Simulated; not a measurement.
Two isomers of C2H9AlOSi: A = `CO[CH2][AlH][SiH3]`, B = `C[SiH2][AlH][CH2]O`.

Program: an electronic-structure code. Geometries: PBE0-D4/def2-TZVP. ΔE: electronic, gas phase. CCSD(T)/CBS adds triple-zeta CCSD(T) − MP2 to the extrapolated MP2 energy (def2 sets, frozen cores). Functionals use def2-TZVPP. B3LYP here is the variant with VWN-RPA as its local correlation; programs differ in this. One conformer a species, not always the lowest.

A:

Z-matrix (Å, degrees):
```
C
O 1 1.393
H 1 1.105 2 111.7
H 1 1.090 2 108.1 3 -119.2
H 1 1.100 2 111.7 3 120.7
C 2 1.419 1 111.9 3 -58.1
Al 6 1.988 2 114.3 1 73.5
H 6 1.099 2 106.3 1 -168.6
H 6 1.103 2 110.6 1 -55.1
Si 7 2.458 6 121.1 2 1.8
H 7 1.594 6 117.9 2 179.2
H 10 1.492 7 112.8 6 136.6
H 10 1.490 7 112.7 6 14.2
H 10 1.494 7 109.4 6 -104.6
```

B:

Z-matrix (Å, degrees):
```
C
Si 1 1.882
H 1 1.092 2 110.7
H 1 1.092 2 111.1 3 120.3
H 1 1.091 2 109.9 3 -118.8
Al 2 2.456 1 113.4 3 66.2
H 2 1.495 1 109.9 3 -59.0
H 2 1.498 1 109.2 3 -174.1
C 6 1.978 2 119.7 1 27.8
H 6 1.596 2 124.1 1 -153.9
O 9 1.426 6 109.8 2 -0.0
H 9 1.103 6 109.5 2 -122.7
H 9 1.103 6 109.1 2 122.4
H 11 0.960 9 109.0 6 179.4
```

Question: Which isomer does CCSD(T)/CBS put lower? Give the gap. (Estimate.)

Answer: Computed: B, by 80.0 kJ/mol.

Question: Give E(B) − E(A) in kJ/mol with r2SCAN-D4, B3LYP, PBE-D4, CCSD/def2-TZVPP, MP2/def2-TZVPP, ωB97M-V, HF/def2-TZVPP. (Best estimate.)

Answer: The calculation gave: r2SCAN-D4 -74.1, B3LYP -73.8, PBE-D4 -72.4, CCSD/def2-TZVPP -76.3, MP2/def2-TZVPP -81.8, ωB97M-V -77.3, HF/def2-TZVPP -72.8. None reverses the order clearly.

Largest T1 diagnostic: 0.012.

From PBE to PBE0 (25 % exact exchange), in def2-TZVPP and without D4, E(B) − E(A) moves by −3.9 kJ/mol.

Wall times of runs on species here (14 atoms): PBE-D4/def2-TZVPP single point (2 runs), 3.4 to 3.6 s each; PBE0-D4/def2-TZVPP single point (2 runs), 4.6 to 5.5 s each; r2SCAN-D4/def2-TZVPP single point (2 runs), 7 s each; wB97M-V/def2-TZVPP single point (2 runs), 17 to 19 s each; PBE0-D4/def2-TZVP relaxation (2 runs), 1.7 to 2.2 min each; CCSD(T)/def2-TZVPP single point (2 runs), 15 to 18 min each. They ran on 4 threads of Arm Neoverse V1 or Arm Neoverse V2. The hosts were shared with other jobs. The program was a development build.
